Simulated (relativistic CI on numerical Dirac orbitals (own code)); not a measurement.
## Slater and spin-orbit integrals, Th XXI

Method of calculation: Dirac-Coulomb-Breit CI, separate exchange-only KLI orbitals for each configuration, model QED, unscaled Slater integrals (own radial code, finite nucleus).

Slater integrals F^k, G^k are unscaled and averaged over j, outside the closed core [Kr] 4d10 4f14; ζ comes from projecting the Hamiltonian with its Breit term on Σ l·s of the shell.

- 5s2.5p6.5d2: F^2(5d,5d) = 128860, F^4(5d,5d) = 89018, ζ(5d) = 28930 cm⁻¹; <r>(5d) = 0.8163, <r^2>(5d) = 0.7476 (bohr units).
- 5s2.5p6.5d.5f: ζ(5d) = 29120, F^2(5d,5f) = 116250, F^4(5d,5f) = 78892, G^1(5d,5f) = 143460, G^3(5d,5f) = 91522, G^5(5d,5f) = 66661, ζ(5f) = 3915.6 cm⁻¹; <r>(5d) = 0.8159, <r^2>(5d) = 0.7471, <r>(5f) = 0.9324, <r^2>(5f) = 0.9841 (bohr units).
- 5s2.5p5.5d3: ζ(5p) = 286930, F^2(5d,5d) = 128980, F^4(5d,5d) = 89096, F^2(5p,5d) = 133920, G^1(5p,5d) = 166110, G^3(5p,5d) = 106030, ζ(5d) = 29108 cm⁻¹; <r>(5p) = 0.732, <r^2>(5p) = 0.5991, <r>(5d) = 0.8154, <r^2>(5d) = 0.746 (bohr units).

(1) Give the Racah parameters of the d shell in 5s2.5p6.5d2.

In this model ζ of a weakly bound d, f or g electron outside closed shells comes out too small, for d by up to a factor of two or three and at times with the wrong sign; that of an outer p electron is too small as well.

Averages of the first 10 configurations, taken without configuration mixing, which lowers the lowest level and can move excited configurations by several eV; other configurations of the list can lie among them:

| Configuration | Parity | States | Average energy above the lowest level (eV) |
| --- | --- | --- | --- |
| 5s2.5p6.5d2 | even | 45 | 14.0 |
| 5s2.5p6.5d.5f | odd | 140 | 133.9 |
| 5s2.5p5.5d3 | odd | 720 | 133.1 |
| 5s2.5p6.5d.6s | even | 20 | 120.5 |
| 5s2.5p6.5d.5g | even | 180 | 231.0 |
| 5s.5p6.5d3 | even | 240 | 236.2 |
| 5s2.5p5.5d2.5f | even | 3780 | 251.8 |
| 5s2.5p6.5d.6p | odd | 60 | 160.6 |
| 5s2.5p6.5f.6s | odd | 28 | 241.8 |
| 5s2.5p6.6s.6p | odd | 12 | 268.6 |

Answers

(1) B = F²/49 − 5F⁴/441 = 1621 cm⁻¹ and C = 35F⁴/441 = 7065 cm⁻¹.

The calculation behind this took 1.6 s on one thread of Arm Neoverse V2. The host was shared with other jobs, which can slow a run.
